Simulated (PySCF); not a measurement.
# Ionisation energy of Rf⁸⁷⁺ by level of theory

Rf⁸⁷⁺ [Ne] 3s2 3p5 (2P) → Rf⁸⁸⁺ [Ne] 3s2 3p4 (3P), as a difference of total energies. Calculation: PySCF 2.14, in an uncontracted even-tempered set (16 s from 34 bohr⁻², ratio 2.5; 13 p from 44 bohr⁻², ratio 2.5; 4 d from 170 bohr⁻², ratio 2.7; 4 f from 260 bohr⁻², ratio 2.7); the spin-free X2C one-electron Hamiltonian (Gaussian nucleus). Correlated levels: outer shells: 1s2 frozen; virtual orbitals above 40 to 60 times the deepest correlated orbital energy dropped. The calculations carry no spin-orbit coupling.

| method | ionisation energy (eV) |
| --- | --- |
| UHF | 13736.4 |
| MP2 (outer shells) | 13737.9 |
| SCS-MP2 (outer shells) | 13737.8 |
| CCSD (outer shells) | 13737.9 |
| CCSD(T) (outer shells) | 13737.9 |

Spin-orbit coupling is strong in these open shells (close to jj coupling). The scalar numbers leave it out and a first-order estimate fails, so it can dominate the gap to the real levels.

Breit and QED terms and the two-electron picture change are absent.

For comparison: 13190 ± 250 eV (theoretical estimate listed by NIST; NIST Atomic Spectra Database, ionization energies).
